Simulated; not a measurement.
Consider the cleavage of the Si–Si bond: `C[SiH](F)[SiH2]O` + `[NH2][AlH2]` → `O[SiH2][NH][AlH2]` + `C[SiH2]F`.

Gas-phase electronic energies from the program, PBE0-D4/def2-TZVP geometries. CCSD(T)/CBS adds triple-zeta CCSD(T) − MP2 to the extrapolated MP2 energy (def2 sets, frozen cores). This one scheme is used for every species. DFT in def2-TZVPP. Each species was taken in one conformer, which may not be the lowest.

`C[SiH](F)[SiH2]O`:

Cartesian coordinates in Å:
```
C 0.066 -1.863 0.376
Si -0.628 -0.453 -0.620
F 0.031 -0.501 -2.094
Si -0.117 1.657 0.291
O 1.520 1.898 0.357
H -0.116 -2.818 -0.123
H 1.141 -1.748 0.528
H -0.413 -1.896 1.359
H -2.098 -0.625 -0.797
H -0.793 2.729 -0.498
H -0.591 1.741 1.697
H 1.997 1.878 -0.474
```

`[NH2][AlH2]`:

```xyz
6

N    -0.468    0.125   -0.803
Al    0.413   -0.111    0.709
H    -0.781    1.016   -1.154
H    -0.730   -0.611   -1.438
H     0.739    1.169    1.584
H     0.826   -1.588    1.103
```

`O[SiH2][NH][AlH2]`:

```xyz
10

O     0.236    0.435    2.163
Si   -0.529    0.646    0.717
N    -0.209   -0.691   -0.301
Al    0.811   -0.763   -1.764
H    -0.136    0.883    2.924
H    -0.020    1.849    0.008
H    -1.986    0.804    0.993
H    -0.616   -1.565    0.009
H     1.501    0.567   -2.263
H     0.949   -2.165   -2.486
```

`C[SiH2]F`:

```xyz
8

C     0.869   -0.460    0.044
Si   -0.786    0.369   -0.035
F    -0.581    1.948   -0.230
H     1.459   -0.079    0.881
H     0.742   -1.538    0.181
H     1.433   -0.299   -0.877
H    -1.585   -0.117   -1.188
H    -1.552    0.176    1.222
```

```csv
level,ΔE (kJ/mol)
PBE0-D4,-76.3
CAM-B3LYP,-91.5
CCSD/def2-TZVPP,-95.2
CCSD(T)/def2-TZVPP,-93.7
```

Question: What does CCSD(T)/CBS give? (Best estimate.)

Answer: the program gave: -92.0 kJ/mol. The listed levels differ from it by 15.7, 0.5, -3.2, -1.7 kJ/mol.

Question: What do rigid-rotor, harmonic-oscillator terms from PBE0-D4/def2-TZVP frequencies (298.15 K, 1 bar) make of the CCSD(T)/CBS value? (Estimate.)

Answer: the program gave: ΔZPE = -2.6 kJ/mol, ΔH = -96.7 kJ/mol, ΔS = -3 J/(mol·K), ΔG = -95.9 kJ/mol. Modes under 50 cm⁻¹ make the entropy rough.

Largest T1 diagnostic among the species: 0.012.

From PBE to PBE0 (25 % exact exchange), in def2-TZVPP and without D4, ΔE moves by −9.0 kJ/mol. Leaving LDA and LC-ωPBE aside and taking each functional with its dispersion term where it has one, the values, not all of them listed here, spread over 27.1 kJ/mol, from BHLYP-D4 to PBE-D4. LDA lies −6.3 kJ/mol from PBE without D4.

Wall-clock times of runs on species here (6 to 12 atoms): PBE-D4/def2-TZVPP single point (4 runs), 1.7 to 7 s each on 2 to 4 threads; LC-wPBE/def2-TZVPP single point (2 runs), 2 to 3 s each on 2 threads; PBE0-D4/def2-TZVPP single point (4 runs), 1.5 to 9.1 s each on 2 to 4 threads; PBE0-D4/def2-TZVP relaxation (4 runs), 10 to 82 s each on 2 to 4 threads; CCSD(T)/def2-TZVPP single point (4 runs), 1.9 s to 7.3 min each on 2 to 4 threads, plus one NVIDIA H100 GPU for one of the runs; PBE0-D4/def2-TZVP vibrational analysis (4 runs), 46 s to 11 min each on 2 to 4 threads. They ran on AMD EPYC 7B13 or AMD EPYC 7R13 (where recorded). Some hosts and some GPUs were shared, and the program was a development build.
